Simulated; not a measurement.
Program: an electronic-structure code. Geometries: PBE0-D4/def2-TZVP. ΔE: electronic, gas phase. CCSD(T)/CBS adds triple-zeta CCSD(T) − MP2 to the extrapolated MP2 energy (def2 sets, frozen cores). Functionals use def2-TZVPP. B3LYP here is the variant with VWN-RPA as its local correlation; programs differ in this. One conformer a species, not always the lowest.

Reaction (formal exchange of groups at the Si–S bond): `BC[SiH2]S[SiH3]` + `C=C[SiH](O)O` → `C=C[Si](O)(O)[SiH3]` + `BC[SiH2]S`

```tsv
level	ΔE (kJ/mol)	difference from CCSD(T)/CBS
r2SCAN-D4	68.3	-4.0
PBE0-D4	65.3	-7.0
B3LYP-D4	65.3	-7.0
ωB97X-V	67.2	-5.1
ωB97M-V	75.2	2.9
PBE	54.6	-17.7
HF/def2-QZVPP	65.8	-6.5
MP2/def2-QZVPP	83.0	10.7
SCS-MP2/def2-QZVPP	78.2	5.9
CCSD/CBS(def2)	70.7	-1.6
CCSD(T)/CBS	72.3	0
```

Largest T1 diagnostic among the species: 0.013.

In def2-TZVPP, CCSD(T) changes the Hartree–Fock value by +3.5 kJ/mol (the triples alone add +1.6 kJ/mol) and MP2 changes it by +15.5 kJ/mol. The D4 term adds +8.9 kJ/mol with B3LYP and +4.4 kJ/mol with PBE0; it sums over pairs of atoms, weighted by their polarisabilities, and B3LYP, whose exchange is more repulsive, gets the larger term.

CCSD(T)/CBS has its own doubt, a few kJ/mol and more with outer-core shells, so smaller differences from it don't rank the levels.

Wall times of runs on species here: CCSD(T)/def2-TZVPP single point (4 runs), 4.3 s to 17 min each. They ran on 2 to 4 threads of various AMD EPYC and Arm Neoverse processors, plus one NVIDIA H100 GPU for one of the runs. Shared hosts and GPUs; development build.
